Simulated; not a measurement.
Coupled-cluster diagnostics for MgMe(SeMe) (C2H6MgSe).

Geometry of the singlet (PBE0-D4/def2-SVP):

```xyz
10

Mg   -0.906   -0.358    0.003
C    -1.200   -2.070   -1.156
H    -0.758   -2.965   -0.686
H    -0.749   -1.971   -2.157
H    -2.274   -2.278   -1.304
Se   -0.576    1.644    1.363
C     1.343    1.940    1.019
H     1.950    1.082    1.336
H     1.636    2.811    1.620
H     1.533    2.165   -0.038
```

Correlated methods freeze 12 core orbitals; core or outer-core shells of Mg, Se are correlated, in sets that lack core-valence functions.

(1) Estimate the CCSD(T) correlation energy, the shares of MP2 and (T), T1 and the reference's ⟨S²⟩ for: charge 0, singlet, own geometry in def2-TZVP; and the rough time on 4 threads of Arm Neoverse V2 on a shared host.

## Answers

(1) 
| state | basis | correlation (eV) | MP2 share (%) | (T) share (%) | T1 | ⟨S²⟩ (pure) | wall time |
| --- | --- | --- | --- | --- | --- | --- | --- |
| charge 0, singlet, own geometry | def2-TZVP | -24.122 | 92.2 | 3.1 | 0.009 | 0.00 (0.00) | 60 s |
Customary marks for T1 are 0.02 (closed shells), 0.045 (open shells) and about 0.05 (3d metals). T1 stays under 0.02 throughout.
